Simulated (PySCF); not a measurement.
Compound: 2-chlorophenetole, C8H9ClO.
SMILES with atom numbers: `[CH3:1][CH2:2][O:3][c:4]1[cH:5][cH:6][cH:7][cH:8][c:9]1[Cl:10]` (hydrogens: H11, H12, H13 on C1; H14, H15 on C2; H16 on C5; H17 on C6; H18 on C7; H19 on C8)

Method: PBE0-D3(BJ)/def2-SVP geometry optimisation, gas phase in PySCF; density fitting, grid level 1; the optimiser is geomeTRIC in internal coordinates, started from a GFN2-xTB structure.

Step 0: E = -22984.8875 eV
```
atom  x, y, z in Å  |  force x, y, z in eV/Å
C1      2.4865   -1.1276   -1.1399   -0.365  -0.341   0.654
C2      1.9457   -1.7084    0.1629   -0.068   0.006  -0.583
O3      0.7685   -2.4659   -0.0326   -0.386   0.393  -0.084
C4     -0.4059   -1.8396   -0.2916    0.608  -0.484   0.134
C5     -0.6405   -0.4712   -0.2041    0.171  -0.076   0.060
C6     -1.8960    0.0478   -0.4740   -0.041   0.016  -0.023
C7     -2.9389   -0.7807   -0.8412   -0.032   0.031   0.003
C8     -2.7276   -2.1470   -0.9309    0.031   0.104   0.018
C9     -1.4782   -2.6662   -0.6572    0.177  -0.429  -0.003
Cl10   -1.2090   -4.3684   -0.7613   -0.018  -0.109  -0.025
H11     2.6714   -1.9302   -1.8492    0.092  -0.300  -0.309
H12     1.7732   -0.4364   -1.5822   -0.217   0.303  -0.214
H13     3.4177   -0.6016   -0.9499    0.413   0.255   0.041
H14     1.7826   -0.9198    0.9077   -0.038   0.138   0.230
H15     2.6598   -2.4261    0.5758    0.138  -0.068   0.160
H16     0.1521    0.2021    0.0818    0.376   0.249   0.119
H17    -2.0515    1.1133   -0.3966   -0.063   0.467   0.031
H18    -3.9124   -0.3703   -1.0579   -0.453   0.175  -0.096
H19    -3.5260   -2.8143   -1.2141   -0.323  -0.332  -0.115
```

Step 1: E = -22984.9321 eV
```
atom  x, y, z in Å  |  force x, y, z in eV/Å
C1      2.5009   -1.1211   -1.1288    0.016   0.032  -0.100
C2      1.9348   -1.6932    0.1516    0.010  -0.046   0.126
O3      0.7694   -2.4634   -0.0646    0.126  -0.059   0.036
C4     -0.4049   -1.8642   -0.3015   -0.026   0.045  -0.036
C5     -0.6308   -0.4855   -0.2105    0.016   0.039   0.005
C6     -1.8905    0.0505   -0.4728    0.009   0.051   0.015
C7     -2.9490   -0.7766   -0.8288   -0.067   0.030  -0.016
C8     -2.7409   -2.1515   -0.9176   -0.061  -0.112  -0.026
C9     -1.4875   -2.6932   -0.6587    0.006  -0.079  -0.010
Cl10   -1.2418   -4.4072   -0.7805    0.005   0.209   0.024
H11     2.6936   -1.9293   -1.8506    0.003   0.023   0.019
H12     1.8102   -0.4052   -1.5998    0.019  -0.016   0.011
H13     3.4506   -0.5989   -0.9310   -0.040  -0.027   0.012
H14     1.7461   -0.9048    0.9048   -0.011  -0.043  -0.047
H15     2.6510   -2.3964    0.6042   -0.040   0.024  -0.022
H16     0.1847    0.1846    0.0662   -0.015  -0.032  -0.014
H17    -2.0358    1.1314   -0.3987    0.004  -0.031   0.001
H18    -3.9357   -0.3589   -1.0425    0.026  -0.022   0.014
H19    -3.5529   -2.8274   -1.1948    0.021   0.017   0.009
```

**Question.** Estimate the geometry and energy of step 2. (The exact step hangs on the optimiser's Hessian estimate; all steps are aligned on step 1, rigid shifts and turns removed.)

**Answer.** E = -22984.9306 eV, largest force 0.234 eV/Å
```
atom  x, y, z in Å  |  force x, y, z in eV/Å
C1      2.5241   -1.1342   -1.1250    0.002   0.005  -0.012
C2      1.9414   -1.7057    0.1504   -0.025   0.014   0.015
O3      0.7670   -2.4556   -0.0776    0.016   0.091   0.000
C4     -0.4008   -1.8385   -0.3149   -0.136  -0.008  -0.018
C5     -0.6419   -0.4623   -0.2243    0.098  -0.058   0.018
C6     -1.9136    0.0530   -0.4745   -0.028   0.048  -0.001
C7     -2.9704   -0.7832   -0.8199   -0.015   0.013  -0.007
C8     -2.7520   -2.1569   -0.9154    0.109   0.105   0.039
C9     -1.4841   -2.6678   -0.6655   -0.043  -0.227  -0.037
Cl10   -1.2121   -4.3715   -0.7830   -0.008  -0.044  -0.009
H11     2.7125   -1.9400   -1.8495    0.002  -0.001   0.005
H12     1.8481   -0.4062   -1.5969   -0.005   0.001   0.007
H13     3.4778   -0.6277   -0.9138    0.001   0.002   0.002
H14     1.7566   -0.9202    0.9048   -0.009   0.020  -0.010
H15     2.6422   -2.4215    0.6036    0.003   0.000  -0.005
H16     0.1668    0.2172    0.0455    0.018   0.014   0.000
H17    -2.0717    1.1310   -0.3968   -0.001   0.003   0.000
H18    -3.9631   -0.3750   -1.0184    0.002   0.015   0.006
H19    -3.5554   -2.8454   -1.1833    0.019   0.005   0.005
```

The energy changes by +0.0014 eV. The first-order estimate −F·Δx gives -0.0087 eV and the mean of the old and new forces, exact on a quadratic surface, +0.0015 eV. The step makes an angle of 80° with the force vector and moves no atom by more than 0.047 Å. The energy falls at the start of this step and ends higher, so the step passed the lowest point of its straight line.

What follows is the cost of the whole optimisation. Rough CPU time on one thread of a shared machine: about 5 min.

The PBE0-D3(BJ)/def2-SVP geometry optimisation behind this (19 atoms in its input) took 7.6 min of wall time on one thread (processor not recorded).
